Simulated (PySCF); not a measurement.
The isolated species `[H][Ga]([H])([H])<-[NH](C)C` (Ga(NHMe2)H3) is ionised with synchrotron light (hν = 2300.0 eV). Calculated photoelectron kinetic energies of its computed core levels, recoil neglected:

```csv
line,kinetic energy (eV)
1,2007.72
2,1893.43
```

The calculation used delta-SCF UKS SCAN, pcX-2 on the ionised atom, pcseg-1 elsewhere, spin-free X2C in PySCF 2.14.0.

Problem. Convert to binding energies and name the level and atom behind each line. Bonds: Ga1–N2, N2–C3, N2–C4. Hydrogens: H12, H13, H14 on Ga1; H5 on N2; H6, H7, H8 on C3; H9, H10, H11 on C4.

Solution. Against the vacuum level, binding energy = hν − kinetic energy.

| line | binding energy (eV) | level | atoms | environment |
| --- | --- | --- | --- | --- |
| 1 | 292.28 | C 1s | C3/C4 | carbon bonded to N and 3 H |
| 2 | 406.57 | N 1s | N2 | nitrogen bonded to 2 C, Ga and H |

Problem. Where does line 2 move with hν = 800.0 eV?

Solution. To 800.0 − 406.57 = 393.43 eV; every photoline shifts by the change in photon energy, -1500.0 eV.

Problem. Express the binding energy of C 1s of C3/C4 in atomic units and per mole.

Solution. 292.28 eV = 10.7411 Eh = 28201 kJ/mol.

Other core shells, valence and Auger electrons aren't listed. Atoms equivalent by their bonding share one computed value, that of the first of them. No level of gallium is listed. Isolated species at its PBE0-D3(BJ)/def2-SVP geometry, gas phase.

Cost: the PySCF run behind this (14 atoms in its input) took 37 s on one thread of Intel Xeon at 2.5 GHz, with a peak memory of 0.61 GiB. The host was shared, so the time is rough.
